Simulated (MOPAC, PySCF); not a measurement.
Positional isomers: pyridine fluoro. Gas-phase values, no solvent. Strings in code marks are SMILES.

Quantity: electronic energy of isomers of C5H4FN relative to `Fc1ccccn1`, in kcal/mol. Semi-empirical values (MOPAC) are differences of heats of formation.

Level 1: B3LYP/3-21G // B3LYP-D3(BJ)/def2-SVP (PySCF)
Level 2: M06-2X/6-31G* // B3LYP-D3(BJ)/def2-SVP (PySCF)
Level 3: PBE/6-31G* // B3LYP-D3(BJ)/def2-SVP (PySCF)
Level 4: PM6 // B3LYP-D3(BJ)/def2-SVP (MOPAC)

| species | level 2 | level 3 | level 4 |
|---|---|---|---|
| `Fc1cccnc1` | 6.55 | 6.05 | -0.49 |
| `Fc1ccncc1` | 4.50 | 4.33 | -2.79 |

**Question.** What does level 1 give for each?

**Answer.** 
- `Fc1cccnc1`: 5.00
- `Fc1ccncc1`: 3.78
